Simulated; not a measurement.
Geometry (Å), basis def2-TZVPD:
```xyz
1

Sn     0.00000     0.00000     0.00000
```

Output of a run of the program:

```
Functional definition: wB97M-V
integrals: 0.02 GiB planned
396 factors; their error is unknown
integrals: 0.05 GiB planned
105 factors; integrals over basis functions are off by at most 4.5e-5 eV
mean field: 0.24 GiB planned
mean field evaluation 1: about -5821.4843 eV, gradient 6.0e0 eV
mean field evaluation 2: about -5821.5757 eV, gradient 3.5e0 eV
mean field evaluation 4: about -5821.6033 eV, gradient 4.9e-2 eV
mean field evaluation 8: about -5821.6528 eV, gradient 1.3e-3 eV
mean field evaluation 16: about -5812.1801 eV, gradient 1.2e1 eV
mean field evaluation 32: about -5821.5634 eV, gradient 3.1e0 eV
mean field -5821.65275467 eV, -213.9417926762 hartree, gradient 5.1e-5 eV, S^2 0.752465; 3 other end points of the search recorded, 0 dependent functions left out
reference -5821.65278918 eV, -213.9417939445 hartree; 11, 10 occupied and 45, 46 virtual orbitals, 396 factors
Total energy: -5821.65278918 eV, -213.9417939445 hartree
```

Problem. Write an input that produces this run.

Solution. Several could match; the one computed here: 
Input:
```yaml
crystal:
  periodic: [false, false, false]
  atoms:
    - {symbol: Sn, position_ang: [0.00000000, 0.00000000, 0.00000000]}
basis:
  gaussian:
    orbitals: def2-TZVPD
hamiltonian:
  xc: {name: wB97M-V}
total_charge: 1
magnetization: {spin_polarized: true, initial_magnetization: 1}
scf: {lower_state_search: full}
```
